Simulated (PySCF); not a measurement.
**29Si chemical shifts**

Equivalent nuclei averaged, relativity neglected, no solvent model, one computed conformer. NMR shieldings at PBE0/pcSseg-1/GIAO; geometry: GFN2-xTB; PySCF 2.14.

Shieldings were converted by a linear fit to measured shifts: 29Si: δ = 279.94 − 0.822σ (rms 8.9 ppm, 72 shifts, 25.8 ppm with the 6 outliers that the fit left out vs TMS, solution or neat liquid). A few per cent of atoms miss by over 2 rms, more outside the fitted compound classes.

(1) Give the 29Si shifts of `N#C[C@H]1CC[SiH2]/C1=C/Cl`, `N#C[C@@H]1[SiH2]C=C[SiH2][C@H]1F`, `C=C(C)[Si@H]([SiH3])Cl`, `C#C[Si@@]1(F)C=C(CCC)[SiH2]1`, `C#C[Si@](F)(C#CC)N[SiH3]`, `N#C[C@H]1[SiH2]C[SiH2]/C1=C\F`, `N#C[Si@@H]1CC[SiH2]/C1=C\F`, `C=C(O[SiH3])OCC(F)F`.

(2) Match the shifts 20.6, -21.8, -37.9, -58.7 ppm to `C=C(CO[SiH3])OC(F)F`, `C=CC[C@@H]1C[Si@@H](F)CC1=S`, `C[C@H](F)CC[C@@H](C)[SiH3]`, `O[SiH2]CC(F)=C(F)F`.

Results:

(1) 
| compound | environment | δ (ppm) |
| --- | --- | --- |
| N#C[C@H]1CC[SiH2]/C1=C/Cl | silicon bonded to 2 C, 2 H, in a 5-membered ring | -40.4 |
| [N:1]#[C:2][C@@H:3]1[SiH2:4][CH:5]=[CH:6][SiH2:7][C@H:8]1[F:9] | Si4: silicon bonded to 2 C, 2 H, in a 6-membered ring | -51.7 |
| [N:1]#[C:2][C@@H:3]1[SiH2:4][CH:5]=[CH:6][SiH2:7][C@H:8]1[F:9] | Si7: silicon bonded to 2 C, 2 H, in a 6-membered ring | -57.0 |
| [CH2:1]=[C:2]([CH3:3])[Si@H:4]([SiH3:5])[Cl:6] | Si4: silicon bonded to C, Cl, Si, H | -17.7 |
| [CH2:1]=[C:2]([CH3:3])[Si@H:4]([SiH3:5])[Cl:6] | Si5: silicon bonded to Si, 3 H | -98.6 |
| [CH:1]#[C:2][Si@@:3]1([F:4])[CH:5]=[C:6]([CH2:7][CH2:8][CH3:9])[SiH2:10]1 | Si3: silicon bonded to 2 C, F, Si, in a 4-membered ring | -15.7 |
| [CH:1]#[C:2][Si@@:3]1([F:4])[CH:5]=[C:6]([CH2:7][CH2:8][CH3:9])[SiH2:10]1 | Si10: silicon bonded to C, Si, 2 H, in a 4-membered ring | -41.4 |
| [CH:1]#[C:2][Si@:3]([F:4])([C:5]#[C:6][CH3:7])[NH:8][SiH3:9] | Si3: silicon bonded to 2 C, F, N | -55.2 |
| [CH:1]#[C:2][Si@:3]([F:4])([C:5]#[C:6][CH3:7])[NH:8][SiH3:9] | Si9: silicon bonded to N, 3 H | -56.8 |
| [N:1]#[C:2][C@H:3]1[SiH2:4][CH2:5][SiH2:6]/[C:7]1=[CH:8]\[F:9] | Si4: silicon bonded to 2 C, 2 H, in a 5-membered ring | -22.0 |
| [N:1]#[C:2][C@H:3]1[SiH2:4][CH2:5][SiH2:6]/[C:7]1=[CH:8]\[F:9] | Si6: silicon bonded to 2 C, 2 H, in a 5-membered ring | -43.5 |
| [N:1]#[C:2][Si@@H:3]1[CH2:4][CH2:5][SiH2:6]/[C:7]1=[CH:8]\[F:9] | Si3: silicon bonded to 3 C, H, in a 5-membered ring | -41.5 |
| [N:1]#[C:2][Si@@H:3]1[CH2:4][CH2:5][SiH2:6]/[C:7]1=[CH:8]\[F:9] | Si6: silicon bonded to 2 C, 2 H, in a 5-membered ring | -42.0 |
| C=C(O[SiH3])OCC(F)F | silicon bonded to O, 3 H | -41.2 |

(2) 20.6: C=CC[C@@H]1C[Si@@H](F)CC1=S (silicon bonded to 2 C, F, H, in a 5-membered ring); -21.8: O[SiH2]CC(F)=C(F)F (silicon bonded to C, O, 2 H); -37.9: C=C(CO[SiH3])OC(F)F (silicon bonded to O, 3 H); -58.7: C[C@H](F)CC[C@@H](C)[SiH3] (silicon bonded to C, 3 H).

Timing: 12 timed runs behind this (PBE0/pcSseg-1 NMR shielding; inputs of 13 to 23 atoms) took 24 s to 2.1 min of wall time each (median 65 s), on one thread of various Arm Neoverse and Intel Xeon processors. The hosts were shared with other jobs.
